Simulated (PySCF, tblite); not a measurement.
Isomers of C7H11NSi. Computed with GFN2-xTB (tblite): harmonic, unscaled wavenumbers at the GFN2-xTB geometry, gas phase. Errors from tens to a few hundred cm⁻¹ against measured bands are possible. Modes of hydrogen on silicon can be 10 to 20 % off. One conformer each.

Electronic energies: PBE0/pcSseg-1 single points on the GFN2-xTB geometries (PySCF, gas phase).

| SMILES | electronic energy, lowest = 0 (kcal/mol) |
| --- | --- |
| CCC1=C[C@H]([SiH2]C#N)C1 | 20.2 |
| C=CCc1ccn([SiH3])c1 | 0.0 |
| C#CCC(CC#C)N[SiH3] | 72.0 |
| [H]/N=C/C(=C/C#C)[SiH](C)C | 41.1 |
| CC[SiH2]C1=C[C@@H](C#N)C1 | 26.4 |

Task: How do GFN2-xTB zero-point energies change the relative energies?

Result: 
```tsv
SMILES	ZPE (kcal/mol)	of it from modes above 1550 cm⁻¹	electronic (kcal/mol)	with ZPE, lowest = 0 (kcal/mol)	lowest mode (cm⁻¹)	rings
C=CCc1ccn([SiH3])c1	96.7	49.8	0.0	0.0	16i	1
CCC1=C[C@H]([SiH2]C#N)C1	97.8	51.0	20.2	21.3	24	1
CC[SiH2]C1=C[C@@H](C#N)C1	97.6	50.8	26.4	27.3	26	1
[H]/N=C/C(=C/C#C)[SiH](C)C	95.9	55.0	41.1	40.2	29	0
C#CCC(CC#C)N[SiH3]	94.3	51.9	72.0	69.6	42	0
```

The zero-point energies span 3.5 kcal/mol, from `C#CCC(CC#C)N[SiH3]` to `CCC1=C[C@H]([SiH2]C#N)C1`. Slightly imaginary modes are left out of the zero-point energy: `C=CCc1ccn([SiH3])c1` 16.4i cm⁻¹. The order is unchanged.

Task: And how do the electronic energies of GFN2-xTB itself compare?

Result: `C=CCc1ccn([SiH3])c1` 0.0; `CCC1=C[C@H]([SiH2]C#N)C1` 60.4; `CC[SiH2]C1=C[C@@H](C#N)C1` 60.5; `[H]/N=C/C(=C/C#C)[SiH](C)C` 88.7; `C#CCC(CC#C)N[SiH3]` 68.6 kcal/mol, lowest = 0. Against the energies above, taken from the same isomer `C=CCc1ccn([SiH3])c1`, the largest difference is 47.6 kcal/mol.

Task: What do entropy and thermal enthalpy add at 298.15 K and 1 bar (rigid rotor, harmonic oscillator, one conformer each)?

Result: 
```tsv
SMILES	point group	symmetry number	S (cal/(mol K))	H − H(0) (kcal/mol)	ZPE + H − H(0) − TS (kcal/mol)
CC[SiH2]C1=C[C@@H](C#N)C1	C1	1	106.7	7.63	73.4
[H]/N=C/C(=C/C#C)[SiH](C)C	Cs	1	113.5	8.70	70.7
C#CCC(CC#C)N[SiH3]	C1	1	108.2	8.15	70.2
```

Not tabulated: `C=CCc1ccn([SiH3])c1` (lowest mode only 16i cm⁻¹); `CCC1=C[C@H]([SiH2]C#N)C1` (lowest mode only 24 cm⁻¹).

Wall times with 20 atoms in the input: PBE0/pcSseg-1 NMR shielding in PySCF (5 runs), 39 s to 1.7 min each. They ran on one thread of various Arm Neoverse processors. The hosts were shared with other jobs, which can slow a run.
